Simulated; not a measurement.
Task: Name a neutral molecule of C, Zr and H with HOMO–LUMO gap (PBE0/def2-TZVPP) between 6.60 and 6.90 eV and LUMO energy (PBE0/def2-TZVPP) between -0.75 and -0.45 eV (PBE0-D4/def2-TZVP geometry).

Result: `[CH3][Zr]([CH3])([CH3])[CH3]` (6.69 eV, -0.69 eV). Other molecules can fit too; these were computed, each in one conformer that needn't be the lowest.

Wall time of a run on this molecule: PBE0-D4/def2-TZVP relaxation, 53 s. It ran on one NVIDIA H100 GPU, with 2 threads of AMD EPYC 7R13. Shared host and GPU; development build.
